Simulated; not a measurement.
The numbers below are computed, except where a source is named.
Species: Cs II. Configuration: [Xe]. Code: a radial shooting solver on a logarithmic mesh with Libxc functionals. Model: Dirac Kohn-Sham, PBE, spin-unpolarised, spherical densities, point nucleus; speed of light set to 205.554 atomic units (1.5 times the physical value, a model run).

Unscreened Slater integrals over Kohn-Sham orbitals (cm^-1). Large and small components are both included.

F0(5p3/2,5p3/2): 94488
F2(5p3/2,5p3/2): 50747
F0(5p3/2,5p1/2): 95374
G2(5p3/2,5p1/2): 51175
F0(5p3/2,5s1/2): 101570
G1(5p3/2,5s1/2): 67812
F0(5p3/2,4d5/2): 118970
F2(5p3/2,4d5/2): 32086
G1(5p3/2,4d5/2): 9120.7
G3(5p3/2,4d5/2): 8729.1
F0(5p1/2,5p1/2): 96292
F0(5p1/2,5s1/2): 102720
G1(5p1/2,5s1/2): 69442
F0(5p1/2,4d5/2): 120990
G3(5p1/2,4d5/2): 9227.5
F0(5s1/2,5s1/2): 110930
F0(5s1/2,4d5/2): 136430
G2(5s1/2,4d5/2): 14502
F0(4d5/2,4d5/2): 236870
F2(4d5/2,4d5/2): 120440
F4(4d5/2,4d5/2): 80282

Timing: the run behind this took 0.17 s (wall time) on one thread (processor not recorded).
